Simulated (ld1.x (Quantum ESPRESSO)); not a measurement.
Pseudopotential generation for dysprosium (Dy): ultrasoft, PBEsol, scalar-relativistic.

Input for ld1.x (Quantum ESPRESSO) 7.5:

```
&input
   title='Dy', zed=66., rel=1, dft='PBESOL', iswitch=3,
   config='[Xe] 4f9 5d1 5f-2 6s0 6p0',
   nld=4, rlderiv=3.00, eminld=-7.0, emaxld=5.0, deld=0.02
 /
 &inputp
   pseudotype=3, tm=.true., lloc=-2, rcloc=2.20,
   nlcc=.false.,
   which_augfun='PSQ', rmatch_augfun_nc=.true.,
   file_pseudopw='Dy.UPF', file_wfcaegen='ae.wfc', file_wfcncgen='nc.wfc', file_beta='beta', file_chi='chi', file_wfcusgen='us.wfc'
 /
8
5S  1  0   2.00   0.00  1.65  1.90  0.0
6S  2  0   0.00   0.00  1.65  1.90  0.0
5P  2  1   6.00   0.00  1.90  2.15  0.0
6P  3  1   0.00   0.00  1.90  2.15  0.0
5D  3  2   1.00   0.00  2.40  2.55  0.0
5D  3  2   0.00   3.35  2.40  2.55  0.0
5F  4  3  -2.00   0.10  2.55  2.75  0.0
5F  4  3  -2.00   2.40  2.55  2.75  0.0
 &test
   configts(1)='5s2 5p6 5d1 6s0 6p0'
 /
```

Command:

```bash
ld1.x < Dy.in > Dy.out
```

Output (shortened: banner, matrices, multipoles, cross overlaps and the repeated all-electron block are left out):

```
[... start of the log left out ...]
     s(3P/3P) =  1.000000  <r> =   0.2335  <r2> =    0.0632  r(max) =   0.2118
     s(4S/4S) =  1.000000  <r> =   0.5295  <r2> =    0.3165  r(max) =   0.4955
     s(4P/4P) =  1.000000  <r> =   0.5609  <r2> =    0.3579  r(max) =   0.5145
     s(3D/3D) =  1.000000  <r> =   0.2122  <r2> =    0.0529  r(max) =   0.1734
     s(5S/5S) =  1.000000  <r> =   1.2809  <r2> =    1.8454  r(max) =   1.1449
     s(5P/5P) =  1.000000  <r> =   1.4995  <r2> =    2.5506  r(max) =   1.2974
     s(4D/4D) =  1.000000  <r> =   0.6078  <r2> =    0.4286  r(max) =   0.5341
     s(4F/4F) =  1.000000  <r> =   0.8135  <r2> =    0.8679  r(max) =   0.5341
     s(5D/5D) =  1.000000  <r> =   2.3164  <r2> =    6.2878  r(max) =   1.8411
     s(6S/6S) =  1.000000  <r> =   3.3069  <r2> =   12.2385  r(max) =   2.9605
     s(6P/6P) =  1.000000  <r> =   4.0953  <r2> =   18.7717  r(max) =   3.6614

     ------------------------ End of All-electron run ------------------------

     --------------------- Generating US pseudopotential ---------------------

      Generating local potential from pseudized AE potential:
      Matching radius rcloc =   2.2000
      Enforcing V''(0)=0 (lloc=-2)

      Local pseudo, rcloc= 2.193 Estimated cut-off energy=     6.48 Ry
      Wfc-us  5S rcutus= 1.888  Estimated cut-off energy=    15.13 Ry
      Wfc-us  6S rcutus= 1.888  Estimated cut-off energy=    29.87 Ry
      Wfc-us  5P rcutus= 2.139  Estimated cut-off energy=    18.34 Ry
      Wfc-us  6P rcutus= 2.139  Estimated cut-off energy=    33.06 Ry
      Wfc-us  5D rcutus= 2.548  Estimated cut-off energy=    17.73 Ry
      Wfc-us  5D rcutus= 2.548  Estimated cut-off energy=    17.24 Ry
      Wfc-us  5F rcutus= 2.747  Estimated cut-off energy=    19.46 Ry
      Wfc-us  5F rcutus= 2.747  Estimated cut-off energy=    26.16 Ry

 %%%%%%%%%%%%%%%%%%%%%%%%%%%%%%%%%%%%%%%%%%%%%%%%%%%%%%%%%%%%%%%%%%%%%%%%%%%%%%
     Error in routine find_q (1):
     problem finding q
 %%%%%%%%%%%%%%%%%%%%%%%%%%%%%%%%%%%%%%%%%%%%%%%%%%%%%%%%%%%%%%%%%%%%%%%%%%%%%%

     stopping ...
```

The run stopped because no Bessel wave vectors were found that match the logarithmic derivative at the chosen radius.

The run took about 0.2 s on one core of a shared server CPU.
